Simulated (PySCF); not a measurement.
PySCF input (M06-2X/def2-TZVPD):

```python
from pyscf import gto, scf, dft

mol = gto.M(
    atom='''
    Se    0.00000000   -0.00000000   -0.00000000
    H     1.56119827    0.00419942    0.00096520
    H    -1.56119827   -0.00419942   -0.00096520
    H    -0.00420244    1.56119085    0.00490646
    H     0.00420244   -1.56119085   -0.00490646
    H    -0.00095200   -0.00490904    1.56119621
    H     0.00095200    0.00490904   -1.56119621
    ''',
    basis='def2-tzvpd',
    charge=0,
    spin=2,
    verbose=4,
)

mf = dft.UKS(mol, xc='m062x').density_fit(auxbasis='def2-universal-jkfit')
mf.grids.level = 4
mf.conv_tol = 1e-9
mf.max_cycle = 100
mf.max_memory = 1500
mf.kernel()
if not mf.converged:
    mf = mf.newton()
    mf.kernel(mf.make_rdm1())
for _ in range(2):
    mo, _, stable, _ = mf.stability(return_status=True)
    if stable:
        break
    mf.kernel(mf.make_rdm1(mo, mf.mo_occ))
mf.analyze()
```

End of the output:

```
Extra cycle  E= -2404.77008575349  delta_E= -2.36e-11  |g|= 1.01e-06  |ddm|= 1.43e-05
converged SCF energy = -2404.77008575349  <S^2> = 2.0159857  2S+1 = 3.0106383
uhf_internal: lowest eigs of H = [0.001164   0.15312722 0.15331602]
<class 'pyscf.df.df_jk.DFUKS'> wavefunction is stable in the internal stability analysis
**** SCF Summaries ****
Total Energy =                       -2404.770085753492367
Nuclear Repulsion Energy =              72.531276276307551
One-electron Energy =                -3488.161820339378664
Two-electron Energy =                 1010.860458309578917
Two-electron Coulomb Energy =         1100.136385002716452
DFT Exchange-Correlation Energy =      -89.275926693137478
HOMO-LUMO gap [eV] =                     0.048151687461776
**** MO energy ****
                             alpha | beta                alpha | beta
MO #1   energy= -456.430768833464  | -456.429481010534  occ= 1 | 1
MO #2   energy= -58.9954049577426  | -58.9924668763782  occ= 1 | 1
MO #3   energy= -53.0496541661612  | -53.0484480721307  occ= 1 | 1
MO #4   energy= -53.0496525728687  | -53.0484468363315  occ= 1 | 1
MO #5   energy= -53.0482813420322  | -53.0474049295029  occ= 1 | 1
MO #6   energy= -8.23758283791113  | -8.23254861564953  occ= 1 | 1
MO #7   energy= -6.17175370774696  | -6.16996373951791  occ= 1 | 1
MO #8   energy= -6.17174919306519  | -6.16995867740224  occ= 1 | 1
MO #9   energy= -6.16773833259254  | -6.16579269004403  occ= 1 | 1
MO #10  energy= -2.44644165428692  | -2.44088955612892  occ= 1 | 1
MO #11  energy= -2.44147662029318  | -2.44067571448954  occ= 1 | 1
MO #12  energy= -2.44146013024348  | -2.44014772828648  occ= 1 | 1
MO #13  energy= -2.43850806024839  | -2.43723673730083  occ= 1 | 1
MO #14  energy= -2.4385047122074   | -2.43723270525212  occ= 1 | 1
MO #15  energy= -0.92904870787641  | -0.898786989752977 occ= 1 | 1
MO #16  energy= -0.5981098766988   | -0.545786117475234 occ= 1 | 1
MO #17  energy= -0.598048850152738 | -0.543145118701727 occ= 1 | 1
MO #18  energy= -0.553393488814446 | -0.543143484795686 occ= 1 | 1
MO #19  energy= -0.373762684769368 | -0.293980212551546 occ= 1 | 1
MO #20  energy= -0.328411028620343 | -0.174687886763557 occ= 1 | 0
MO #21  energy= -0.176457428654087 | -0.0776920653472377 occ= 1 | 0
MO #22  energy= 0.0148113866376665 | -0.00476858562131496 occ= 0 | 0
MO #23  energy= 0.0148223172076397 | -0.00475138086898194 occ= 0 | 0
MO #24  energy= 0.0219894435717549 | 0.00313993773487642 occ= 0 | 0
MO #25  energy= 0.0586529526399522 | 0.0150728355545262 occ= 0 | 0
MO #26  energy= 0.0659221966348316 | 0.0150786946924048 occ= 0 | 0
MO #27  energy= 0.0659325699577938 | 0.0178560856866464 occ= 0 | 0
MO #28  energy= 0.0989349230810652 | 0.0913807829975806 occ= 0 | 0
MO #29  energy= 0.0989658290629514 | 0.101707047485292  occ= 0 | 0
MO #30  energy= 0.12234721755881   | 0.105982081778325  occ= 0 | 0
MO #31  energy= 0.143671475886666  | 0.106004403330345  occ= 0 | 0
MO #32  energy= 0.162263894606684  | 0.112185234197056  occ= 0 | 0
MO #33  energy= 0.169103829181651  | 0.120944010916537  occ= 0 | 0
MO #34  energy= 0.186066709441325  | 0.155820348121805  occ= 0 | 0
MO #35  energy= 0.1860708282229    | 0.16729621308688   occ= 0 | 0
MO #36  energy= 0.190592556943507  | 0.173130984069549  occ= 0 | 0
MO #37  energy= 0.242926779239642  | 0.173164411705781  occ= 0 | 0
MO #38  energy= 0.245794488324193  | 0.186933318449848  occ= 0 | 0
MO #39  energy= 0.245795298527372  | 0.186959517501246  occ= 0 | 0
MO #40  energy= 0.257552053282615  | 0.210429830893288  occ= 0 | 0
MO #41  energy= 0.264111466864972  | 0.219958668601231  occ= 0 | 0
MO #42  energy= 0.264120468231737  | 0.219974500229726  occ= 0 | 0
MO #43  energy= 0.297895208103106  | 0.262155673010982  occ= 0 | 0
MO #44  energy= 0.297918109366979  | 0.266468910216464  occ= 0 | 0
MO #45  energy= 0.316339184678122  | 0.266471639418465  occ= 0 | 0
MO #46  energy= 0.361221199974526  | 0.26965241666607   occ= 0 | 0
MO #47  energy= 0.368445716108473  | 0.276053896150855  occ= 0 | 0
MO #48  energy= 0.370140640997124  | 0.277670034649802  occ= 0 | 0
MO #49  energy= 0.373774362950418  | 0.291594493391713  occ= 0 | 0
MO #50  energy= 0.381951222984934  | 0.293432384106063  occ= 0 | 0
MO #51  energy= 0.381960200387482  | 0.293479638956952  occ= 0 | 0
MO #52  energy= 0.488968011342781  | 0.444267534116413  occ= 0 | 0
MO #53  energy= 0.497128074178673  | 0.444268505386797  occ= 0 | 0
MO #54  energy= 0.497137366614208  | 0.448100509941184  occ= 0 | 0
MO #55  energy= 0.500634435097887  | 0.463777614487806  occ= 0 | 0
MO #56  energy= 0.503985963519276  | 0.482631836718869  occ= 0 | 0
MO #57  energy= 0.52648840769205   | 0.504010741144467  occ= 0 | 0
MO #58  energy= 0.561488633888096  | 0.504020889739007  occ= 0 | 0
MO #59  energy= 0.561496665176811  | 0.505454975938618  occ= 0 | 0
MO #60  energy= 0.567550849148046  | 0.513520411665772  occ= 0 | 0
MO #61  energy= 0.687501841428587  | 0.639454416216329  occ= 0 | 0
MO #62  energy= 0.687535532939171  | 0.639500079742211  occ= 0 | 0
MO #63  energy= 0.716546566810463  | 0.672445070137058  occ= 0 | 0
MO #64  energy= 0.862441417195791  | 0.853285695719554  occ= 0 | 0
MO #65  energy= 0.874267775759541  | 0.862732960686563  occ= 0 | 0
MO #66  energy= 1.05009553708552   | 1.02603224944185   occ= 0 | 0
MO #67  energy= 1.10693315596278   | 1.11305307785874   occ= 0 | 0
MO #68  energy= 1.11727758215358   | 1.12932438768054   occ= 0 | 0
MO #69  energy= 1.11729482878328   | 1.12934362318629   occ= 0 | 0
MO #70  energy= 1.2749406474224    | 1.26348342723354   occ= 0 | 0
MO #71  energy= 1.29000681293332   | 1.2829555755042    occ= 0 | 0
MO #72  energy= 1.29834886041888   | 1.28835355298258   occ= 0 | 0
MO #73  energy= 1.29835951109323   | 1.28836065044853   occ= 0 | 0
MO #74  energy= 1.31694899829267   | 1.32003372181026   occ= 0 | 0
MO #75  energy= 1.31696138224235   | 1.32003979644065   occ= 0 | 0
MO #76  energy= 1.32339657885961   | 1.32093788369076   occ= 0 | 0
MO #77  energy= 1.36726298123113   | 1.34316365899087   occ= 0 | 0
MO #78  energy= 1.38019421914686   | 1.35960242917848   occ= 0 | 0
MO #79  energy= 1.48276888827721   | 1.49069847758142   occ= 0 | 0
MO #80  energy= 1.51099724775906   | 1.51880552789386   occ= 0 | 0
MO #81  energy= 1.51103813704983   | 1.51884655451993   occ= 0 | 0
MO #82  energy= 1.78467498301599   | 1.77114661422486   occ= 0 | 0
MO #83  energy= 1.78469745858556   | 1.77118880329133   occ= 0 | 0
MO #84  energy= 1.80327328396445   | 1.79231177188586   occ= 0 | 0
MO #85  energy= 1.95083289374958   | 1.94695241097262   occ= 0 | 0
MO #86  energy= 1.95327860888064   | 1.94971142203519   occ= 0 | 0
MO #87  energy= 1.95555137438741   | 1.94974742761469   occ= 0 | 0
MO #88  energy= 1.95558050793593   | 1.96432008287556   occ= 0 | 0
MO #89  energy= 1.96066610134922   | 1.98509879164879   occ= 0 | 0
MO #90  energy= 1.98869066601822   | 1.98947716555342   occ= 0 | 0
MO #91  energy= 1.98872079057737   | 1.99799602513594   occ= 0 | 0
MO #92  energy= 1.99037771327419   | 1.99803084681617   occ= 0 | 0
MO #93  energy= 2.01255938655856   | 2.01414544540509   occ= 0 | 0
MO #94  energy= 2.01256248129353   | 2.01414750257271   occ= 0 | 0
MO #95  energy= 2.29356118171374   | 2.35939344618011   occ= 0 | 0
MO #96  energy= 2.33275490705724   | 2.37040939228142   occ= 0 | 0
MO #97  energy= 2.60444031697261   | 2.7310394075378    occ= 0 | 0
MO #98  energy= 2.60452934664706   | 2.73109341160507   occ= 0 | 0
MO #99  energy= 2.67478548728389   | 2.75927191329451   occ= 0 | 0
MO #100 energy= 2.77676056868181   | 2.82431444368393   occ= 0 | 0
MO #101 energy= 2.80943862051171   | 2.85747686876743   occ= 0 | 0
MO #102 energy= 2.97576056334922   | 3.04392962680783   occ= 0 | 0
MO #103 energy= 3.15200558231869   | 3.12724975620853   occ= 0 | 0
MO #104 energy= 3.15204638040595   | 3.12729927379624   occ= 0 | 0
[...]
```

This state (charge 0, triplet) is run at the relaxed geometry of the species with charge 0 and multiplicity 1, and is a spin state other than that species' own.
